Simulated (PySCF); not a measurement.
Compound: C7H10N2Si.
Numbering: `[CH2:1]=[CH:2][c:3]1[n:4][n:5][cH:6][c:7]([CH3:8])[c:9]1[SiH3:10]`

Definitions: NICS(0) = −σiso at the ring centroid; NICS(1) = −σiso and NICS(1)zz = −σzz at ±1 Å along the ring normal z. Level: GIAO PBE0/pcSseg-1 (PySCF, non-relativistic, gas phase) on the GFN2-xTB geometry, one conformer.

Ring bond lengths (Å), with Mayer bond orders in brackets: C3–N4 1.330 (1.49), N4–N5 1.292 (1.36), N5–C6 1.317 (1.51), C6–C7 1.398 (1.32), C7–C9 1.393 (1.39), C9–C3 1.414 (1.20).

Question: Give the NICS values of each ring in ppm.

Answer: 
```
             ring                                                 type  NICS(0)  NICS(1), two faces  NICS(1)zz, two faces  rms pucker (Å)  centre to ring atoms, mean (Å)
C3–N4–N5–C6–C7–C9  6-membered ring with 2 N; formal bonds all aromatic     -3.9       -10.3 / -10.3         -24.0 / -24.0            0.00                            1.36
```

Question: What can be read from them?

Answer: 
- C3–N4–N5–C6–C7–C9: mean NICS(1)zz -24.0 ppm, shielded. The ring is flat and has no four-coordinate atom; by the NICS criterion it is aromatic. NICS(0) lies 6 ppm above the mean NICS(1).

Question: And the bond-length index? Use HOMA with the parameters of Krygowski (1993).

Answer: 
- C3–N4–N5–C6–C7–C9: HOMA 0.95; the largest term is that of C9–C3, α(R − Ropt)² = 0.17. The geometric and the magnetic index point the same way.

Question: What is the mean of the two in-plane components of NICS at the second NICS(1) probe listed for ring C3–N4–N5–C6–C7–C9, 1 Å off the ring?

Answer: The isotropic value is a third of the trace: (3 × -10.3 − (-24.0))/2 = -3.5 ppm.

Conformer computed: `[CH2:1]=[CH:2][c:3]1[n:4][n:5][cH:6][c:7]([CH3:8])[c:9]1[SiH3:10]`: C1–C2–C3–N4 0°.

The PBE0/pcSseg-1 NMR shielding run behind this (20 atoms in its input) took 42 s of wall time on one thread (processor not recorded).
